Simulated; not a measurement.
The gradient vanishes at this geometry of H3P2.

```xyz
5

P     -1.1250    -1.1529     0.0000
P      0.5690     0.0839     0.0000
H     -1.9319     0.0340     0.0000
H      1.8650    -0.4539     0.0000
H      0.6229     1.4889     0.0000
```
Charge 0, spin multiplicity 2.

Task: Minimum or saddle, according to PBE/def2-TZVP, unrestricted?

Result: First-order saddle, 719i cm⁻¹. Modes (cm⁻¹): 719i, 233, 475, 530, 795, 1032, 2312, 2457, 2509. The lowest imaginary mode moves mainly H5, H4. Stepping along it and relaxing lowers the energy by 65.6 kJ/mol: the bonds are kept (that point against this one: P–P 2.18 against 2.10 Å; sorted bond angles differing by up to 28°; H–P–P–H torsions 61/157° against 0/180°), and the point group is then C1 (minimum). At the final point <S²> = 0.75.
